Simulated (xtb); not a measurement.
xtb input (GFN2-xTB):

```bash
xtb mol.xyz --gfn 2 --sp --chrg -1 --uhf 0
```
mol.xyz:
```
17

C      2.76762275    -0.09403259    -0.60636654
C      1.29969937    -0.21514786    -0.32935313
C      0.58930121     0.73623206     0.38834885
C     -0.71143211     0.73619929     0.88463647
C     -1.64315158    -0.41349093     0.68223121
C     -2.24865422    -0.52284206    -0.73504485
H      3.42375991    -0.74817888     0.00592621
H      3.04180232    -0.31461102    -1.65303171
H      3.10585013     0.93149559    -0.40897524
H      0.82462981    -1.15399249    -0.60464209
H      1.15851996     1.64641784     0.60990330
H     -1.10028541     1.63668920     1.34806292
H     -2.47278132    -0.37175362     1.40326159
H     -1.11643675    -1.36484223     0.87924911
H     -2.88707638     0.34117829    -0.94329860
H     -1.44838202    -0.52774455    -1.47769449
H     -2.84991259    -1.43616569    -0.86547289
```

Output:

```
           -------------------------------------------------
          |                Calculation Setup                |
           -------------------------------------------------

           -------------------------------------------------
          |                 G F N 2 - x T B                 |
           -------------------------------------------------

        Reference                      10.1021/acs.jctc.8b01176
      * Hamiltonian:
        H0-scaling (s, p, d)           1.850000    2.230000    2.230000
        zeta-weighting                 0.500000
      * Dispersion:
        s8                             2.700000
        a1                             0.520000
        a2                             5.000000
        s9                             5.000000
      * Repulsion:
        kExp                           1.500000    1.000000
        rExp                           1.000000
      * Coulomb:
        alpha                          2.000000
        third order                    shell-resolved
        anisotropic                    true
        a3                             3.000000
        a5                             4.000000
        cn-shift                       1.200000
        cn-exp                         4.000000
        max-rad                        5.000000

          ...................................................
          :                      SETUP                      :
          :.................................................:
          :  # basis functions                  35          :
          :  # atomic orbitals                  35          :
          :  # shells                           23          :
          :  # electrons                        36          :
          :  max. iterations                   250          :
          :  Hamiltonian                  GFN2-xTB          :
          :  restarted?                      false          :
          :  GBSA solvation                  false          :
          :  PC potential                    false          :
          :  electronic temp.          300.0000000     K    :
          :  accuracy                    1.0000000          :
          :  -> integral cutoff          0.2500000E+02      :
          :  -> integral neglect         0.1000000E-07      :
          :  -> SCF convergence          0.1000000E-05 Eh   :
          :  -> wf. convergence          0.1000000E-03 e    :
          :  Broyden damping             0.4000000          :
          :  net charge                         -1          :
          :  unpaired electrons                  0          :
          ...................................................

 iter      E             dE          RMSdq      gap      omega  full diag
   1    -18.7580414 -0.187580E+02  0.321E+00    3.93       0.0  T
   2    -18.8399311 -0.818897E-01  0.142E+00    3.62       1.0  T
   3    -18.8415449 -0.161376E-02  0.843E-01    3.76       1.0  T
   4    -18.8408423  0.702568E-03  0.311E-01    3.64       1.0  T
   5    -18.8419555 -0.111324E-02  0.124E-01    3.70       1.0  T
   6    -18.8420982 -0.142637E-03  0.582E-02    3.71       1.0  T
   7    -18.8421141 -0.158832E-04  0.233E-02    3.70       1.0  T
   8    -18.8421150 -0.962353E-06  0.261E-03    3.70       9.3  T
   9    -18.8421151 -0.253429E-07  0.116E-03    3.70      20.8  T
  10    -18.8421151 -0.153205E-08  0.279E-04    3.70      87.1  T
  11    -18.8421151 -0.152802E-09  0.120E-04    3.70     201.8  T

   *** convergence criteria satisfied after 11 iterations ***

         #    Occupation            Energy/Eh            Energy/eV
      -------------------------------------------------------------
         1        2.0000           -0.4340871             -11.8121
       ...           ...                  ...                  ...
        12        2.0000           -0.2756954              -7.5021
        13        2.0000           -0.2556032              -6.9553
        14        2.0000           -0.2380189              -6.4768
        15        2.0000           -0.2110920              -5.7441
        16        2.0000           -0.2013779              -5.4798
        17        2.0000           -0.1688285              -4.5941
        18        2.0000           -0.0584022              -1.5892 (HOMO)
        19                          0.0775282               2.1096 (LUMO)
        20                          0.2801526               7.6233
        21                          0.2958081               8.0493
        22                          0.2996100               8.1528
        23                          0.3155685               8.5871
       ...                                ...                  ...
        35                          0.8199236              22.3113
      -------------------------------------------------------------
                  HL-Gap            0.1359304 Eh            3.6989 eV
             Fermi-level            0.0095630 Eh            0.2602 eV

 SCC (total)                   0 d,  0 h,  0 min,  0.008 sec
 SCC setup                      ...        0 min,  0.000 sec (  1.236%)
 Dispersion                     ...        0 min,  0.000 sec (  1.236%)
 classical contributions        ...        0 min,  0.000 sec (  0.345%)
 integral evaluation            ...        0 min,  0.001 sec ( 12.862%)
 iterations                     ...        0 min,  0.004 sec ( 52.067%)
 molecular gradient             ...        0 min,  0.002 sec ( 30.388%)
 printout                       ...        0 min,  0.000 sec (  1.647%)

         :::::::::::::::::::::::::::::::::::::::::::::::::::::
         ::                     SUMMARY                     ::
         :::::::::::::::::::::::::::::::::::::::::::::::::::::
         :: total energy             -18.553791643860 Eh    ::
         :: gradient norm              0.021954084853 Eh/a0 ::
         :: HOMO-LUMO gap              3.698854552074 eV    ::
         ::.................................................::
         :: SCC energy               -18.842096067560 Eh    ::
         :: -> isotropic ES            0.114970594247 Eh    ::
         :: -> anisotropic ES          0.025210313808 Eh    ::
         :: -> anisotropic XC          0.010218018675 Eh    ::
         :: -> dispersion             -0.011471913095 Eh    ::
         :: repulsion energy           0.288304423700 Eh    ::
         :: add. restraining           0.000000000000 Eh    ::
         :: total charge              -1.000000000000 e     ::
         :::::::::::::::::::::::::::::::::::::::::::::::::::::

           -------------------------------------------------
          |                Property Printout                |
           -------------------------------------------------

    * Orbital Energies and Occupations

         #    Occupation            Energy/Eh            Energy/eV
      -------------------------------------------------------------
         1        2.0000           -0.4340871             -11.8121
       ...           ...                  ...                  ...
         6        2.0000           -0.3274548              -8.9105
         7        2.0000           -0.3249003              -8.8410
         8        2.0000           -0.3091548              -8.4125
         9        2.0000           -0.2980550              -8.1105
        10        2.0000           -0.2911097              -7.9215
        11        2.0000           -0.2816592              -7.6643
        12        2.0000           -0.2756954              -7.5021
        13        2.0000           -0.2556032              -6.9553
        14        2.0000           -0.2380189              -6.4768
        15        2.0000           -0.2110920              -5.7441
        16        2.0000           -0.2013779              -5.4798
        17        2.0000           -0.1688285              -4.5941
        18        2.0000           -0.0584022              -1.5892 (HOMO)
        19                          0.0775282               2.1096 (LUMO)
        20                          0.2801526               7.6233
        21                          0.2958081               8.0493
        22                          0.2996100               8.1528
        23                          0.3155685               8.5871
        24                          0.3306955               8.9987
        25                          0.3318265               9.0295
        26                          0.3539512               9.6315
        27                          0.3612755               9.8308
        28                          0.3649629               9.9311
        29                          0.3881922              10.5632
       ...                                ...                  ...
        35                          0.8199236              22.3113
      -------------------------------------------------------------
                  HL-Gap            0.1359304 Eh            3.6989 eV
             Fermi-level            0.0095630 Eh            0.2602 eV

     #   Z          covCN         q      C6AA      α(0)
     1   6 C        3.747    -0.048    21.510     6.615
     2   6 C        2.884    -0.184    32.820     9.392
     3   6 C        2.889    -0.055    29.363     8.884
     4   6 C        2.886    -0.192    33.043     9.424
     5   6 C        3.799    -0.023    20.987     6.523
     6   6 C        3.746    -0.082    22.144     6.712
     7   1 H        0.922    -0.051     4.108     3.170
     8   1 H        0.923    -0.045     3.979     3.120
     9   1 H        0.924    -0.025     3.521     2.934
    10   1 H        0.925    -0.073     4.691     3.387
    11   1 H        0.924    -0.071     4.658     3.375
    12   1 H        0.925    -0.085     5.076     3.523
    13   1 H        0.923    -0.039     3.830     3.060
    14   1 H        0.922    -0.019     3.412     2.889
    15   1 H        0.924    -0.007     3.174     2.786
    16   1 H        0.924     0.023     2.690     2.565
    17   1 H        0.923    -0.024     3.510     2.930

 Mol. C6AA /au·bohr⁶  :       2738.035105
 Mol. C8AA /au·bohr⁸  :      57805.666594
 Mol. α(0) /au        :         81.290034

Wiberg/Mayer (AO) data.
largest (>0.10) Wiberg bond orders for each atom

 ---------------------------------------------------------------------------
     #   Z sym  total        # sym  WBO       # sym  WBO       # sym  WBO
 ---------------------------------------------------------------------------
     1   6 C    3.974 --     2 C    1.021     9 H    0.985     8 H    0.978
                             7 H    0.969
     2   6 C    3.784 --     3 C    1.493     1 C    1.021    10 H    0.966
                             4 C    0.256
     3   6 C    3.975 --     2 C    1.493     4 C    1.466    11 H    0.962
     4   6 C    3.769 --     3 C    1.466     5 C    1.021    12 H    0.969
                             2 C    0.256
     5   6 C    3.976 --     4 C    1.021     6 C    0.985    13 H    0.978
                            14 H    0.971
     6   6 C    3.991 --    15 H    0.991    16 H    0.989    17 H    0.987
                             5 C    0.985
     7   1 H    0.997 --     1 C    0.969
     8   1 H    0.997 --     1 C    0.978
     9   1 H    0.999 --     1 C    0.985
    10   1 H    0.995 --     2 C    0.966
    11   1 H    0.995 --     3 C    0.962
    12   1 H    0.992 --     4 C    0.969
    13   1 H    0.998 --     5 C    0.978
    14   1 H    1.000 --     5 C    0.971
    15   1 H    1.000 --     6 C    0.991
    16   1 H    0.999 --     6 C    0.989
    17   1 H    0.999 --     6 C    0.987
 ---------------------------------------------------------------------------

Topologies differ in total number of bonds
Writing topology from bond orders to xtbtopo.mol

molecular dipole:
                 x           y           z       tot (Debye)
 q only:       -0.587      -0.319      -0.311
Note: The following floating-point exceptions are signalling: IEEE_UNDERFLOW_FLAG IEEE_DENORMAL
normal termination of xtb
   full:       -0.530      -0.384      -0.402       1.952
molecular quadrupole (traceless):
                xx          xy          yy          xz          yz          zz
 q only:       -8.918       0.416       3.992       3.501      -2.534       4.926
  q+dip:       -6.158       0.655       4.105       2.324      -1.446       2.053
   full:       -6.311       0.855       3.964       2.697      -1.633       2.347

           -------------------------------------------------
          | TOTAL ENERGY              -18.553791643860 Eh   |
          | GRADIENT NORM               0.021954084853 Eh/α |
          | HOMO-LUMO GAP               3.698854552074 eV   |
           -------------------------------------------------

------------------------------------------------------------------------
------------------------------------------------------------------------
 total:
 SCF:
```

It need not be the lowest isomer of its formula. Whether it binds its extra electron was not tested at this geometry.
